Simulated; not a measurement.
Effect of the nuclear size on neutral nobelium, [Rn] 5f14 7s2. Method: Dirac Kohn-Sham, relativistic LDA (MacDonald-Vosko exchange, VWN5 correlation), spin-unpolarised, spherical densities, finite nucleus; Fermi nuclear charge, rms radius 5.9 fm; computed with a radial shooting solver on a logarithmic mesh with Libxc functionals. The rms radius is varied about that value; shifts are against it.

| rms radius (fm) | total energy shift (eV) | density at nucleus (e/bohr^3) | 1s1/2 shift (meV) | 2s1/2 shift (meV) | 5p1/2 shift (meV) | 6s1/2 shift (meV) | 6p1/2 shift (meV) | 7s1/2 shift (meV) | 7p1/2 (empty) shift (meV) |
|---|---|---|---|---|---|---|---|---|---|
| 4.7604 | -343 | 1.659e+07 | -127000 | -24000 | -43.9 | -83.6 | -1.44 | -3.41 | 2.25 |
| 5.4388 | -141 | 1.506e+07 | -52300 | -9850 | -18.1 | -34.4 | -0.603 | -1.40 | 0.924 |
| 5.8989 | 0 | 1.42e+07 | 0.000 | 0.000 | 0.000 | 0.000 | 0.000 | 0.000 | 0.000 |
| 6.2882 | 122 | 1.356e+07 | 45200 | 8500 | 15.7 | 29.6 | 0.532 | 1.21 | -0.797 |
| 7.35 | 464 | 1.21e+07 | 172000 | 32400 | 60.3 | 113 | 2.08 | 4.60 | -3.03 |

Slopes of the eigenvalues against <r^2> in GHz/fm^2, as finite differences over the two radii next to the reference (eigenvalue slopes, not the field-shift constants of lines): 1s1/2 2370000, 2s1/2 446000, 5p1/2 822, 6s1/2 1550, 6p1/2 27.5, 7s1/2 63.3, 7p1/2 (empty) -41.8.

Time and hardware: 5 timed runs behind this took 0.27 s of wall time each, on one thread (processor not recorded).
